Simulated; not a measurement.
Values are calculated unless marked as measured or tabulated.
Exchange energies: the exact (Fock) value of the Kohn-Sham orbitals and density-functional approximations, in hartree. Species: Re+ [Xe] 4f14 5d5 6s1; Zn2+ [Ar] 3d10; Si3+ [Ne] 3s1; Bh [Rn] 5f14 6d5 7s2; I30+ [Ar] 3d5. Level of theory: non-relativistic Kohn-Sham, exchange-only B88, spin-polarised, spherical densities, point nucleus (a radial shooting solver on a logarithmic mesh with Libxc functionals). Every spin shell is full or empty, so the densities are truly spherical. Functionals are evaluated on that one density, not self-consistently.

[
 {"functional": "exact", "Re+": "-309.795", "Zn2+": "-69.1175", "Si3+": "-19.4750", "Bh": "-553.015", "I30+": "-131.733"},
 {"functional": "LDA", "Re+": "-297.97", "Zn2+": "-65.141", "Si3+": "-17.834", "Bh": "-534.61", "I30+": "-123.89"},
 {"functional": "PBE", "Re+": "-309.05", "Zn2+": "-69.001", "Si3+": "-19.365", "Bh": "-551.19", "I30+": "-130.93"},
 {"functional": "PW86", "Re+": "-309.00", "Zn2+": "-69.395", "Si3+": "-19.586", "Bh": "-550.34", "I30+": "-131.50"},
 {"functional": "OPTX", "Re+": "-315.76", "Zn2+": "-69.792", "Si3+": "-19.477", "Bh": "-565.33", "I30+": "-132.88"},
 {"functional": "G96", "Re+": "-311.55", "Zn2+": "-69.505", "Si3+": "-19.497", "Bh": "-555.63", "I30+": "-132.04"},
 {"functional": "revTPSS", "Re+": "-307.29", "Zn2+": "-68.773", "Si3+": "-19.407", "Bh": "-548.13", "I30+": "-130.49"},
 {"functional": "r2SCAN", "Re+": "-309.52", "Zn2+": "-69.233", "Si3+": "-19.489", "Bh": "-551.64", "I30+": "-131.54"},
 {"functional": "Tao-Mo", "Re+": "-307.51", "Zn2+": "-68.873", "Si3+": "-19.467", "Bh": "-548.45", "I30+": "-130.70"},
 {"functional": "TASK", "Re+": "-304.22", "Zn2+": "-67.423", "Si3+": "-18.936", "Bh": "-544.04", "I30+": "-128.75"},
 {"functional": "MVS", "Re+": "-310.23", "Zn2+": "-69.243", "Si3+": "-19.437", "Bh": "-553.13", "I30+": "-131.58"}
]

Run times: 5 timed runs behind this needed 0.12 to 0.39 s of wall time each (median 0.18 s), on one thread (processor not recorded).
